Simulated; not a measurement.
Reaction (formal exchange of groups at the Si–C bond): `O[SiH2]C[SiH](O)F` + `C[SiH](O)F` → `O[Si@H](F)C[Si@H](O)F` + `C[SiH2]O`

Calculated with an electronic-structure code (gas phase, PBE0-D4/def2-TZVP geometries, no zero-point term in ΔE). CCSD(T)/CBS adds triple-zeta CCSD(T) − MP2 to the extrapolated MP2 energy (def2 sets, frozen cores). This one scheme is used for every species. One conformer a species, not always the lowest.

`O[SiH2]C[SiH](O)F`:

Cartesian coordinates in Å:
```
O 0.484 -1.542 0.955
Si 1.382 -0.550 -0.038
C 0.136 0.415 -1.021
Si -1.310 1.031 -0.023
O -2.042 -0.194 0.756
F -0.724 2.103 1.012
H 0.953 -2.124 1.554
H 2.262 -1.380 -0.905
H 2.243 0.347 0.778
H -0.252 -0.222 -1.823
H 0.641 1.265 -1.493
H -2.338 1.729 -0.820
H -1.434 -0.877 1.070
```

`C[SiH](O)F`:

Z-matrix (Å, degrees):
```
C
Si 1 1.851
H 1 1.093 2 110.5
H 1 1.093 2 110.6 3 -119.8
H 1 1.093 2 111.4 3 119.7
O 2 1.634 1 113.2 3 179.7
F 2 1.601 1 107.2 3 -59.2
H 2 1.477 1 113.7 3 59.6
H 6 0.958 2 119.0 1 51.4
```

`O[Si@H](F)C[Si@H](O)F`:

```xyz
13

O    -0.868   -0.673   -1.510
Si   -0.303   -1.430   -0.160
F    -1.407   -2.470    0.343
C    -0.032   -0.105    1.092
Si    0.740    1.451    0.419
O    -0.139    2.050   -0.810
F     2.211    1.049   -0.067
H    -1.040   -1.197   -2.294
H     0.895   -2.238   -0.475
H    -1.006    0.161    1.520
H     0.585   -0.502    1.905
H     0.895    2.524    1.420
H    -0.532    1.380   -1.383
```

`C[SiH2]O`:

```xyz
9

C     0.442   -0.918    0.582
Si    0.003    0.752   -0.119
O    -0.785    0.646   -1.566
H     1.002   -0.801    1.515
H     1.062   -1.484   -0.118
H    -0.452   -1.507    0.802
H     1.230    1.536   -0.407
H    -0.831    1.489    0.876
H    -1.672    0.286   -1.565
```

```
                species  CCSD(T)/CBS(def2) energy (Eh)
    `O[SiH2]C[SiH](O)F`                     -870.76170
           `C[SiH](O)F`                     -505.24344
`O[Si@H](F)C[Si@H](O)F`                     -970.03491
             `C[SiH2]O`                     -405.96945
```

Task: Work out ΔE.

Result: ΔE = (-970.03491) + (-405.96945) − (-870.76170) − (-505.24344) = 0.00078 Eh = +0.02 eV.

Largest T1 diagnostic among the species: 0.012.

Wall times of runs on species here (9 to 13 atoms): PBE0-D4/def2-TZVP relaxation (4 runs), 22 to 35 s each on 2 threads, plus one NVIDIA H100 GPU for 2 of the runs; PBE0-D4/def2-TZVP vibrational analysis (2 runs), 1.8 to 2.1 min each on 2 threads. The processor was AMD EPYC 7R13 (where recorded). Some hosts and some GPUs were shared, so the times are rough. The program was a development build.
